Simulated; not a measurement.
All-electron atom: Cm XXIX in [Xe] 4f14 (the NIST ground configuration).

Calculated with a radial shooting solver on a logarithmic mesh with Libxc functionals: scalar-relativistic Kohn-Sham, r2SCAN, spin-polarised, spherical densities, finite nucleus; meta-GGA in the generalised Kohn-Sham scheme; Fermi nuclear charge, rms radius 5.8153 fm.

Energy parts (Ry):
total: -61770.4984
kinetic: 74045.5708
electron-nucleus: -153708.7614
Hartree: 18852.1871
exchange-correlation: -959.4950

Orbitals (lengths in bohr, moments of r in powers of bohr; r(90%) holds 90 % of the orbital's charge):
\begin{tabular}{lrrrrrr}
orbital & occ. & eigenvalue (Ry) & r(90%) & <r^4> & <1/r> & <r> \\ \hline
1s & 2 & -9526.353 & 0.0238 & 1.559e-07 & 132.6 & 0.01280 \\
2s & 2 & -1859.560 & 0.0841 & 0.00002086 & 31.32 & 0.05369 \\
2p & 6 & -1531.759 & 0.0830 & 0.00001985 & 25.52 & 0.05064 \\
3s & 2 & -518.2928 & 0.204 & 0.0007298 & 11.52 & 0.1385 \\
3p & 6 & -427.8483 & 0.215 & 0.0008991 & 9.901 & 0.1436 \\
3d & 10 & -354.3111 & 0.202 & 0.0006981 & 9.129 & 0.1310 \\
4s & 2 & -175.5124 & 0.424 & 0.01412 & 5.059 & 0.2973 \\
4p & 6 & -145.7133 & 0.462 & 0.01973 & 4.418 & 0.3209 \\
4d & 10 & -117.4125 & 0.487 & 0.02387 & 4.002 & 0.3307 \\
4f & 14 & -88.28861 & 0.489 & 0.02380 & 3.679 & 0.3197 \\
5s & 2 & -77.67423 & 0.811 & 0.1922 & 2.452 & 0.5814 \\
5p & 6 & -67.14495 & 0.887 & 0.2746 & 2.181 & 0.6344 \\
5d & 0 & -56.16659 & 0.967 & 0.3837 & 1.965 & 0.6848 \\
6s & 0 & -43.35452 & 1.35 & 1.522 & 1.452 & 0.9800 \\
\end{tabular}

The highest occupied level is 5p at -913.55 eV. The density falls to 0.001 e/bohr^3 at r = 1.45 bohr.

The run behind this needed 0.26 s on one thread (processor not recorded).
